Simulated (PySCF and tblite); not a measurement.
Results of a calculation; reference values are marked as such.
3 regioisomers of C₆H₉Br:

```
isomer                                                  SMILES
     A   [Br:1][C@:2]12[CH2:3][CH2:4][C@H:5]([CH2:6]1)[CH2:7]2
     B   [Br:1][C@H:2]1[C@H:3]2[CH2:4][CH2:5][C@@H:6]1[CH2:7]2
     C  [Br:1][C@@H:2]1[CH2:3][C@H:4]2[CH2:5][C@@H:6]1[CH2:7]2
```

Each isomer is a Boltzmann average at 298.15 K over at most 3 conformers: GFN2-xTB geometries, energies PBE0/pcSseg-1 (D3(BJ) added where defined), GIAO shieldings PBE0/pcSseg-1, GFN2-xTB thermal terms. Programs: PySCF with density fitting and tblite.

Problem. What shifts does each isomer give (ppm; of two unlike H on one atom, a is the less shielded)?

Solution. 
A: ¹H (against TMS): 2.42 (H5, 1H), 2.01 (H3, 2H), 1.95 (H6a/H7a, 2H), 1.81 (H4, 2H), 1.44 (H6b/H7b, 2H). ¹³C (against TMS): 69.2 (C2), 51.0 (C6/C7), 38.4 (C3), 35.3 (C5), 31.9 (C4).

B: ¹H (against TMS): 3.95 (H2, 1H), 2.45 (H3/H6, 2H), 2.13 (H4a/H5a, 2H), 1.58 (H4b/H5b, 2H), 1.30 (H7a, 1H), 1.00 (H7b, 1H). ¹³C (against TMS): 64.5 (C2), 48.3 (C3/C6), 34.4 (C7), 26.3 (C4/C5).

C: ¹H (against TMS): 4.40 (H2, 1H), 2.55 (H6, 1H), 2.42 (H4, 1H), 2.34 (H3a, 1H), 2.04 (H3b, 1H), 1.78 (H7a, 1H), 1.76 (H5a, 1H), 1.75 (H7b, 1H), 0.88 (H5b, 1H). ¹³C (against TMS): 64.6 (C2), 50.6 (C6), 43.5 (C3), 41.0 (C4), 40.3 (C5), 39.1 (C7).

Spin–orbit effects of the heavy atoms on shieldings are missing. At a carbon that bears Br the missing effect is some 10 ppm, beside I tens of ppm. Shifts are unscaled: against experiment ¹³C can be off by 15 ppm or more and ¹H by 0.8 ppm.

Cost: the calculation behind this (16 atoms in its input) took 4.6 min of wall time on one thread of Intel Xeon Platinum 8581C, with a peak memory of 1.3 GiB. The host was shared, so the time is rough.
